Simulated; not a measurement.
cis-V(py)2Br4 (C10H10Br4N2V). The state is a doublet with charge 0. Geometry PBE-D4/def2-SVP.

```xyz
27

Br    1.2936    2.2415   -3.2994
Br   -1.9778    2.8721   -2.3269
Br    0.5856    2.9290    0.1529
Br   -0.9076   -0.5203   -2.8058
C    -1.0942    0.3579    1.2650
C    -1.9052   -0.2020    2.2592
C    -3.2464   -0.4786    1.9629
C    -3.7192   -0.1842    0.6768
C    -2.8376    0.3580   -0.2648
C     1.2007   -1.1549   -0.3871
C     2.1970   -1.9818    0.1453
C     3.5109   -1.5003    0.2154
C     3.7713   -0.2043   -0.2501
C     2.7146    0.5641   -0.7509
N    -1.5444    0.6257    0.0207
N     1.4476    0.0999   -0.8195
V    -0.1947    1.4568   -1.6039
H    -0.0484    0.6303    1.4695
H    -1.4813   -0.4046    3.2533
H    -3.9140   -0.9122    2.7232
H    -4.7642   -0.3709    0.3917
H    -3.1635    0.5990   -1.2872
H     0.1659   -1.5101   -0.5002
H     1.9353   -2.9932    0.4881
H     4.3199   -2.1262    0.6221
H     4.7844    0.2215   -0.2288
H     2.8717    1.5876   -1.1215
```

Single mean-field runs in def2-TZVP are fitted with def2-universal-jkfit. At HF/STO-3G the charge 0 doublet is spin-contaminated (final ⟨S²⟩ up to 2.71, 0.75 for a pure state). No other spin state of charge 0 was run. Another isomer (doublet) lies 0.06 eV lower at PBE0-D4/def2-TZVP; other spin states weren't run for this one.

**Question.** Estimate the α-spin orbital energies around the gap (eV) with HF/STO-3G, PBE-D4/def2-SVP, PBE-D4/def2-TZVP, PBE0-D4/def2-SVP, PBE0-D4/def2-TZVP.

**Answer.** 
```csv
orbital,HF/STO-3G,PBE-D4/def2-SVP,PBE-D4/def2-TZVP,PBE0-D4/def2-SVP,PBE0-D4/def2-TZVP
HOMO−13,-10.84,-7.62,-7.76,-9.32,-9.35
HOMO−12,-10.63,-7.59,-7.76,-9.02,-9.11
HOMO−11,-10.35,-7.51,-7.61,-8.97,-9.07
HOMO−10,-9.55,-7.46,-7.56,-8.82,-8.92
HOMO−9,-9.25,-7.31,-7.45,-8.64,-8.67
HOMO−8,-9.03,-7.29,-7.36,-8.43,-8.47
HOMO−7,-8.24,-7.14,-7.26,-8.34,-8.39
HOMO−6,-8.17,-6.94,-7.09,-8.33,-8.35
HOMO−5,-7.53,-6.31,-6.49,-7.51,-7.64
HOMO−4,-7.45,-6.29,-6.47,-7.49,-7.61
HOMO−3,-7.10,-5.83,-6.03,-7.05,-7.16
HOMO−2,-6.82,-5.80,-6.00,-7.01,-7.15
HOMO−1,-6.79,-5.71,-5.92,-6.95,-7.10
HOMO,-6.72,-4.78,-4.92,-6.93,-7.07
LUMO,4.45,-4.53,-4.67,-3.98,-4.01
LUMO+1,4.56,-4.39,-4.52,-3.90,-3.92
LUMO+2,4.89,-2.83,-2.97,-2.48,-2.54
LUMO+3,5.46,-2.67,-2.77,-1.87,-1.94
LUMO+4,5.55,-2.59,-2.68,-1.79,-1.83
LUMO+5,6.45,-2.35,-2.48,-1.76,-1.81
β HOMO,-6.75,-5.66,-5.86,-6.90,-7.04
β LUMO,5.72,-3.97,-4.13,-3.16,-3.26
```

Timing: 5 timed runs behind this (inputs of 27 atoms) took 2.8 to 16 s of wall time each (median 13 s), on one NVIDIA H100 GPU, with 2 threads of AMD EPYC 7R13. Among them: PBE-D4/def2-TZVP single point, 10 s; PBE-D4/def2-SVP single point, 13 s; PBE0-D4/def2-SVP single point, 14 s; PBE0-D4/def2-TZVP single point, 16 s. Launch command: `dft run in.yaml --threads 2 --pin off --events-out ev --progress --plain --max-ram 22528MiB --backend cuda --devices 0, --max-vram 18GiB`. This isn't a like-for-like benchmark. The hosts and some GPUs were shared with other jobs. The program was a development build.
